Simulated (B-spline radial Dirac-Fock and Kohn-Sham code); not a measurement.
**Diagram lines of Fm⁷⁺**

System: the Fm⁷⁺ ion, 1s2 2s2 2p6 3s2 3p6 3d10 4s2 4p6 4d10 4f14 5s2 5p6 5d10 5f7 6s2 6p6.

Input of the calculation (task.json; shells as n, l, electrons):

```json
{"items": [{
  "Z": 100,
  "q": 7,
  "cfg": [[1, 0, 2], [2, 0, 2], [2, 1, 6], [3, 0, 2], [3, 1, 6], [3, 2, 10], [4, 0, 2], [4, 1, 6], [4, 2, 10], [4, 3, 14], [5, 0, 2], [5, 1, 6], [5, 2, 10], [5, 3, 7], [6, 0, 2], [6, 1, 6]],
  "A": 257,
  "rrms": 5.8852,
  "do": ["binding"]
}]}
```

Run with: `python xray_run.py task.json out`

The computed values come from an atomic code on a B-spline grid: Dirac-Fock (average of configuration) total-energy differences with a finite nucleus, the Breit interaction including its frequency dependence, and self-energy and vacuum-polarisation corrections. A line energy is the difference of two single-hole energies; the list is a selection of electric-dipole transitions between resolved j subshells. Correlation and solid-state effects are left out.

| line | energy (keV) | wavelength (Å) |
| --- | --- | --- |
| K-P3 | 141.924 | 0.087360 |
| K-P2 | 141.902 | 0.087373 |
| K-O3 | 141.643 | 0.087533 |
| K-O2 | 141.546 | 0.087593 |
| Kβ2' (K-N3) | 140.532 | 0.088225 |
| Kβ2'' (K-N2) | 140.157 | 0.088461 |
| Kβ1 (K-M3) | 136.500 | 0.090831 |
| Kβ3 (K-M2) | 135.130 | 0.091752 |
| Kα1 (K-L3) | 121.051 | 0.10242 |
| Kα2 (K-L2) | 115.276 | 0.10755 |
| L1-P3 | 27.591 | 0.44936 |
| L1-P2 | 27.570 | 0.44971 |
| Lγ4 (L1-O3) | 27.310 | 0.45399 |
| L1-O2 | 27.213 | 0.45560 |
| L2-P1 | 26.595 | 0.46619 |
| Lγ6 (L2-O4) | 26.493 | 0.46798 |
| Lγ3 (L1-N3) | 26.199 | 0.47324 |
| L2-O1 | 26.185 | 0.47349 |
| Lγ2 (L1-N2) | 25.824 | 0.48011 |
| Lγ1 (L2-N4) | 25.568 | 0.48491 |
